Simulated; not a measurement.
Program: an electronic-structure code. Geometries: PBE0-D4/def2-TZVP. ΔE: electronic, gas phase. CBS: MP2 limit from def2 TZ/QZ plus the TZ coupled-cluster correction, frozen cores. DFT in def2-TZVPP. B3LYP here is the variant with VWN-RPA as its local correlation; programs differ in this. For Ti outer-core shells are correlated without core-valence functions, which leaves a few kJ/mol of doubt a bond. Scalar relativity is left out up to krypton. One conformer a species, not always the lowest.

Reaction (alkene loss): `CC(C)[NH][Ti]([Cl])([Cl])[Cl]` → `[NH2][Ti]([Cl])([Cl])[Cl]` + `C=CC`

`CC(C)[NH][Ti]([Cl])([Cl])[Cl]`:

```xyz
16

C     1.468    0.512    0.004
C     0.557   -0.691   -0.147
C     0.284   -1.012   -1.609
N    -0.701   -0.483    0.561
Ti   -1.546    0.946    1.332
Cl   -0.355    1.680    3.028
Cl   -1.732    2.538   -0.172
Cl   -3.502    0.206    1.972
H     2.418    0.323   -0.499
H     1.019    1.399   -0.451
H     1.674    0.725    1.054
H     1.051   -1.556    0.317
H    -0.207   -0.165   -2.095
H     1.219   -1.219   -2.134
H    -0.362   -1.888   -1.711
H    -1.286   -1.315    0.550
```

`[NH2][Ti]([Cl])([Cl])[Cl]`:

Z-matrix (Å, degrees):
```
Ti
Cl 1 2.181
Cl 1 2.192 2 109.6
N 1 1.838 2 107.1 3 118.5
Cl 1 2.181 2 114.1 3 -123.1
H 4 1.012 1 124.2 2 153.9
H 4 1.012 1 124.2 2 -29.0
```

`C=CC`:

Cartesian coordinates in Å:
```
C -0.274 -1.210 -0.617
C -0.075 0.098 -0.530
C 0.239 0.835 0.726
H -0.218 -1.850 0.258
H -0.500 -1.688 -1.563
H -0.142 0.699 -1.435
H 1.198 1.357 0.645
H -0.516 1.599 0.932
H 0.287 0.160 1.583
```

Is it downhill or uphill in electronic energy at CCSD(T)/CBS, and by how much? (Best estimate.)

Computed: Uphill: ΔE = +23.9 kcal/mol.

What do these levels give: revPBE-D4, PBE0-D4, B3LYP-D4, r2SCANh-D4, r2SCAN0-D4, BHLYP-D4, PBE, revPBE, r2SCANh, BHLYP, LC-ωPBE, HF/def2-QZVPP? (Estimate.)

Computed: revPBE-D4 23.8, PBE0-D4 25.6, B3LYP-D4 20.8, r2SCANh-D4 24.2, r2SCAN0-D4 25.1, BHLYP-D4 22.8, PBE 19.3, revPBE 13.6, r2SCANh 22.7, BHLYP 17.7, LC-ωPBE 23.8, HF/def2-QZVPP 12.1 kcal/mol.

Largest T1 diagnostic among the species: 0.025, so the coupled-cluster value is less sure than usual.

From r2SCAN to r2SCAN0 (25 % exact exchange), in def2-TZVPP and without D4, ΔE moves by +1.3 kcal/mol. At CCSD(T), def2-SVP lies +6.3 kcal/mol from the extrapolated value and def2-TZVPP −0.0 kcal/mol. The D4 term adds +6.5 kcal/mol with B3LYP and +3.8 kcal/mol with PBE0; it sums over pairs of atoms, weighted by their polarisabilities, and B3LYP, whose exchange is more repulsive, gets the larger term.

Wall times of runs on species here (7 to 16 atoms): revPBE-D4/def2-TZVPP single point (3 runs), 0.8 to 13 s each on 2 to 5 threads, plus one NVIDIA H100 GPU for one of the runs; CCSD(T)/def2-SVP single point (3 runs), 0.85 to 13 s each on 2 to 5 threads, plus one NVIDIA H100 GPU for one of the runs; MP2/def2-QZVPP single point (3 runs), 7.5 to 20 s each on 2 to 5 threads, plus one NVIDIA H100 GPU for one of the runs; PBE0-D4/def2-TZVP vibrational analysis (3 runs), 38 s to 4.6 min each on 2 to 5 threads, plus one NVIDIA H100 GPU for one of the runs. The processor was AMD EPYC 7R13 (where recorded). Some hosts and some GPUs were shared, so the times are rough. The program was a development build.
